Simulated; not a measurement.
Reaction (formal hydrolysis of a C–N bond): `NC#[C][GeH3]` + H₂O → `OC#[C][GeH3]` + NH₃

Gas-phase electronic energies from the program, PBE0-D4/def2-TZVP geometries. CCSD(T)/CBS is the MP2 limit (def2-TZVPP, def2-QZVPP) plus CCSD(T) − MP2 in def2-TZVPP, frozen cores. This one scheme is used for every species. Functionals use def2-TZVPP. For Ge outer-core shells are correlated without core-valence functions, which leaves a few kJ/mol of doubt a bond. Scalar relativity is left out up to krypton. Each species was taken in one conformer, which may not be the lowest.

(1) Is it downhill or uphill in electronic energy at CCSD(T)/CBS, and by how much? (An estimate is asked.)

(2) What do these levels give: LDA (SPW92), BHLYP-D4, PBE-QIDH, r2SCANh, CAM-B3LYP, MP2/def2-SVP, CCSD/def2-SVP, CCSD(T)/def2-SVP, HF/def2-TZVPP, MP2/def2-TZVPP, HF/def2-QZVPP, CCSD/CBS(def2)? (Estimate.)

(3) What do rigid-rotor, harmonic-oscillator terms from PBE0-D4/def2-TZVP frequencies (298.15 K, 1 bar) make of the CCSD(T)/CBS value? (Estimate.)

Largest T1 diagnostic among the species: 0.013.

## Answers

(1) Computed: Uphill: ΔE = +0.42 eV.

(2) The calculation gave: LDA (SPW92) 0.40, BHLYP-D4 0.41, PBE-QIDH 0.41, r2SCANh 0.39, CAM-B3LYP 0.38, MP2/def2-SVP 0.35, CCSD/def2-SVP 0.33, CCSD(T)/def2-SVP 0.32, HF/def2-TZVPP 0.37, MP2/def2-TZVPP 0.43, HF/def2-QZVPP 0.38, CCSD/CBS(def2) 0.43 eV.

(3) Computed: ΔZPE = +0.01 eV, ΔH = +0.43 eV, ΔS = 0 J/(mol·K), ΔG = +0.43 eV. Modes under 50 cm⁻¹ make the entropy rough.

At CCSD(T), def2-SVP lies −0.10 eV from the extrapolated value and def2-TZVPP −0.04 eV. From BLYP to BHLYP (50 % exact exchange), in def2-TZVPP and without D4, ΔE moves by +0.04 eV. Leaving LDA and LC-ωPBE aside and taking each functional with its dispersion term where it has one, the values, not all of them listed here, spread over 0.06 eV, from B97M-V to PBE-QIDH.

Wall times of runs on species here (3 to 9 atoms): PBE0-D4/def2-TZVPP single point (4 runs), 0.2 to 3.4 s each; LC-wPBE/def2-TZVPP single point (3 runs), 0.75 to 3.3 s each; B97M-V/def2-TZVPP single point (4 runs), 0.55 to 11 s each; CCSD(T)/def2-QZVPP single point (2 runs), 1.4 to 10 s each; MP2/def2-QZVPP single point (2 runs), 22 to 27 s each; PBE0-D4/def2-TZVP vibrational analysis (4 runs), 0.8 s to 2.7 min each. They ran on 2 threads of various AMD EPYC and Arm Neoverse processors (where recorded). Some hosts were shared, and the program was a development build.
